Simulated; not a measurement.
Relaxing a trial structure of CH3AlO2−

The starting geometry of this gas-phase doublet was optimised with GFN2-xTB.

```xyz
7

C    -0.3998    0.1824    0.6447
Al   -2.1624    0.4616   -0.5198
O    -1.1304    1.1554    0.9631
O     0.6373   -0.2739    1.0578
H    -3.3325    1.5452   -0.4528
H    -1.2677    0.6029   -1.8493
H    -2.6655   -1.0134   -0.1208
```

**Question.** Predict what it relaxes into with r2SCAN-D4/def2-SVPD.

**Answer.** A bond breaks, giving a structure given below by its coordinates. Contacts that open: C1–Al2 (2.13 → 2.83 Å).

The energy falls by 0.51 eV over 12 steps:

```tsv
step	E − E(last) (eV)
1	0.513
2	0.374
3	0.271
5	0.095
6	0.017
7	0.004
8	0.001
10	0.000
11	0.000
12	0.000
```

Final geometry (Å):

```xyz
7

C     0.0330    0.0177    0.8409
Al   -2.3313    0.4849   -0.6347
O    -1.0056    0.7452    0.6812
O     0.9420    0.0832    1.6375
H    -3.3714    1.6970   -0.3426
H    -1.6046    0.6129   -2.0818
H    -2.9831   -0.9806   -0.3777
```

The end wasn't checked by frequencies. Open shells are spin-unrestricted. Run with an electronic-structure code, 2.5 min on 2 threads of AMD EPYC (Zen 3) (shared host).
